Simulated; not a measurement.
Consider the ligand exchange at the In–O bond: `[F][In-]1([Cl])[O]C=CC=[O+]1` + H₂Se → `[F][In]([Cl])[SeH]` + `O=C/C=C\O`.

Calculated with an electronic-structure code (gas phase, PBE0-D4/def2-TZVP geometries, no zero-point term in ΔE). CBS: MP2 limit from def2 TZ/QZ plus the TZ coupled-cluster correction, frozen cores. DFT in def2-TZVPP. def2 core potentials past Kr. For In, Se outer-core shells are correlated without core-valence functions, which leaves a few kJ/mol of doubt a bond. Scalar relativity is left out up to krypton. One conformer a species, not always the lowest.

Question: Is it downhill or uphill in electronic energy at CCSD(T)/CBS, and by how much? (Best estimate.)

Answer: Computed: Uphill: ΔE = +0.26 eV.

Question: What do these levels give: CAM-B3LYP-D4, ωB97X-V, BHLYP, CAM-B3LYP, SCS-MP2/def2-TZVPP, CCSD/def2-TZVPP? (An estimate is asked.)

Answer: Computed: CAM-B3LYP-D4 0.22, ωB97X-V 0.24, BHLYP 0.21, CAM-B3LYP 0.17, SCS-MP2/def2-TZVPP 0.24, CCSD/def2-TZVPP 0.27 eV.

Largest T1 diagnostic among the species: 0.018.

From PBE to PBE0 (25 % exact exchange), in def2-TZVPP and without D4, ΔE moves by +0.10 eV. At CCSD(T), def2-SVP lies +0.13 eV from the extrapolated value and def2-TZVPP −0.01 eV.

Wall-clock times of runs on species here: PBE0-D4/def2-TZVP vibrational analysis (4 runs), 4.5 s to 2.3 min each. They ran on 2 to 4 threads of AMD EPYC 7R13 (where recorded), plus one NVIDIA H100 GPU for one of the runs. Some shared hosts and GPUs; development build.
